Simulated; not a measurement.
Results of a calculation; reference values are marked as such.
All-electron atom: the einsteinium ion Es19+ in [Hg].

Level of theory: Dirac Kohn-Sham, relativistic LDA (MacDonald-Vosko exchange, VWN5 correlation), spin-unpolarised, spherical densities, finite nucleus; Fermi nuclear charge, rms radius 5.85 fm (estimated from 0.836 A^(1/3) + 0.57 fm) (a radial shooting solver on a logarithmic mesh with Libxc functionals).

Energy parts (hartree):
part                       energy
total                 -33751.4853
kinetic                42935.7507
electron-nucleus      -87468.0218
Hartree                11206.7259
exchange-correlation    -425.9402

Orbitals (lengths in bohr, moments of r in powers of bohr; r(90%) holds 90 % of the orbital's charge):
orbital,occ.,eigenvalue (hartree),<r^2>,<1/r>,r(90%)
1s1/2,2,-5066.399,0.0002139,139.7,0.0229
2s1/2,2,-986.8290,0.003107,35.95,0.0805
2p1/2,2,-956.0393,0.002101,35.96,0.0692
2p3/2,4,-755.6247,0.003254,24.74,0.0840
3s1/2,2,-266.5176,0.02013,12.98,0.195
3p1/2,2,-252.1547,0.01791,12.90,0.187
3p3/2,4,-205.0072,0.02391,9.913,0.215
3d3/2,4,-182.3695,0.01774,9.824,0.191
3d5/2,6,-173.1745,0.01932,9.268,0.199
4s1/2,2,-81.78685,0.09159,5.588,0.408
4p1/2,2,-75.10231,0.09028,5.485,0.408
4p3/2,4,-62.27945,0.1159,4.455,0.461
4d3/2,4,-51.68596,0.1126,4.290,0.462
4d5/2,6,-49.37465,0.1204,4.093,0.477
4f5/2,6,-35.37762,0.1085,3.862,0.469
4f7/2,8,-34.73223,0.1120,3.789,0.476
5s1/2,2,-29.89743,0.3629,2.586,0.801
5p1/2,2,-27.09001,0.3828,2.486,0.826
5p3/2,4,-23.56509,0.4789,2.110,0.922
5d3/2,4,-19.32488,0.5446,1.938,0.994
5d5/2,6,-18.74718,0.5761,1.868,1.02
6s1/2,2,-14.47280,1.221,1.340,1.45

The highest occupied level is 6s1/2 at -393.82 eV. Summed over all electrons, <r^2> = 15.41 bohr^2, which gives a Langevin (diamagnetic) susceptibility term of -12.2 x 10^-6 cm^3/mol. The density falls to 0.001 e/bohr^3 at r = 2.00 bohr. The electron density at the nucleus is 1.099e+07 e/bohr^3.

Run time: the run behind this took 0.17 s (wall time) on one thread (processor not recorded).
